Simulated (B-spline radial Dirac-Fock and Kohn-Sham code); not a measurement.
## Ionisation of each subshell: Fr⁷⁴⁺

System: francium as Fr⁷⁴⁺ in the configuration 1s2 2s2 2p6 3s2 3p1; nuclear rms radius 5.6951 fm (A = 223).

The run's input, task.json:

```json
{"items": [{
  "Z": 87,
  "q": 74,
  "cfg": [[1, 0, 2], [2, 0, 2], [2, 1, 6], [3, 0, 2], [3, 1, 1]],
  "A": 223,
  "rrms": 5.6951,
  "do": ["binding"]
}]}
```

Command: `python xray_run.py task.json out`

Level of theory: Dirac-Fock (average of configuration) total-energy differences with a finite nucleus, the Breit interaction including its frequency dependence, and self-energy and vacuum-polarisation corrections; a radial atomic solver. Correlation energy is missing from these numbers. Energies are counted from the vacuum level.

All terms are in eV, carry their sign (relaxation lowers the binding energy) and add up to the binding energy; ⟨r⟩ is the mean radius of the orbital in the initial state.

| subshell | −ε (Koopmans) | relaxation | Gaunt | retardation | QED | binding energy | ⟨r⟩ (bohr) |
| --- | --- | --- | --- | --- | --- | --- | --- |
| K | 108820.3 | -30.96 | -421.84 | 36.75 | -210.87 | 108193.4 | 0.015 |
| L1 | 25397.0 | -4.93 | -48.88 | 3.32 | -34.79 | 25311.7 | 0.061 |
| L2 | 24740.1 | -7.60 | -82.88 | 7.12 | -2.28 | 24654.5 | 0.049 |
| L3 | 21746.8 | -5.26 | -52.11 | 11.90 | -4.67 | 21696.6 | 0.059 |
| M1 | 10292.2 | -0.41 | -12.99 | 1.42 | -9.62 | 10270.6 | 0.148 |
| M2,3 | 9550.9 | -0.41 | -15.99 | 3.37 | -1.45 | 9536.4 | 0.152 |

For the deepest level, K (1s), the Breit terms make up -0.356 % of the binding energy, QED -0.195 % and orbital relaxation -0.029 %.

Spin-orbit splittings: 2p 2957.8 eV.

Going to the tabulated ground configuration of the next ion removes an electron from M2,3 (3p), computed at 9536.4 eV. NIST lists 10070 ± 90 eV as the ionisation energy of this species (theoretical), +533.59 eV from the computed value. Where a p, d or f shell is open in either ion the computed value averages over both j values and all terms, while the table refers to the lowest levels; that difference holds spin-orbit splitting (largest in heavy or highly charged ions), term energies where several electrons share open shells, and correlation, and it can reach 10 % or more.
